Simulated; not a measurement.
`C[S][Sn][F]` + H₂O → `C[S][Sn][OH]` + H–F at 298.15 K and 1 bar (formal hydrolysis of the Sn–F bond).

Program: an electronic-structure code. Geometries: PBE0-D4/def2-TZVP. ΔE: electronic, gas phase. CCSD(T)/CBS adds triple-zeta CCSD(T) − MP2 to the extrapolated MP2 energy (def2 sets, frozen cores). This one scheme is used for every species. Elements past krypton have def2 core potentials. For Sn outer-core shells are correlated without core-valence functions, which leaves a few kJ/mol of doubt a bond. One conformer a species, not always the lowest.

```json
{"species": "`C[S][Sn][F]`", "CCSD(T)/CBS energy (Eh)": "-751.53065", "H − E (kJ/mol)": "125.6", "S (J/(mol·K))": "344.1"}
{"species": "H₂O", "CCSD(T)/CBS energy (Eh)": "-76.37941", "H − E (kJ/mol)": "66.4", "S (J/(mol·K))": "188.7"}
{"species": "`C[S][Sn][OH]`", "CCSD(T)/CBS energy (Eh)": "-727.49807", "H − E (kJ/mol)": "156.1", "S (J/(mol·K))": "351.2"}
{"species": "H–F", "CCSD(T)/CBS energy (Eh)": "-100.39570", "H − E (kJ/mol)": "33.5", "S (J/(mol·K))": "173.6"}
```

H − E and S are ideal-gas, rigid-rotor, harmonic terms from PBE0-D4/def2-TZVP, for one conformer and one mirror image of each species. 1 Eh = 2625.50 kJ/mol, R = 8.31446 J/(mol·K).

Q: By hand: ΔE, ΔH, ΔS and ΔG.

A: ΔE = (-727.49807) + (-100.39570) − (-751.53065) − (-76.37941) = 0.01629 Eh = 42.8 kJ/mol. Δ(H − E) = 156.1 + 33.5 − 125.6 − 66.4 = -2.4, so ΔH = 40.4 kJ/mol. ΔS = 351.2 + 173.6 − 344.1 − 188.7 = -8.0 J/(mol·K). ΔG = 40.4 − 298.15 × (-8.0)/1000 = 42.8 kJ/mol.

Q: By hand: the equilibrium constant, and the temperature at which ΔG would vanish if ΔH and ΔS stayed fixed.

A: log₁₀ K = −ΔG/(RT ln 10) = -7.5. ΔH and −TΔS have one sign here, so there is no such temperature.

The number of gas molecules stays the same, so ΔS is small and ΔH decides. A doubt of 5 kJ/mol in ΔE shifts log₁₀ K by 0.9 here. Other conformers and mirror images would add mixing entropy, several J/(mol·K) or more a flexible species. These are equilibria of isolated gas molecules and say nothing of rates. Largest T1 diagnostic: 0.016 (customary marks: 0.02 for closed shells, 0.045 for open ones).

ΔS is within the doubt of such terms, so its sign, and with it that verdict, could turn.

Wall times of runs on species here (2 to 8 atoms): PBE0-D4/def2-TZVP relaxation (4 runs), 0.76 to 37 s each; PBE0-D4/def2-TZVP vibrational analysis (4 runs), 0.8 s to 2.3 min each. They ran on 2 to 4 threads of Intel Xeon Platinum 8259CL (where recorded). Some hosts were shared, and the program was a development build.
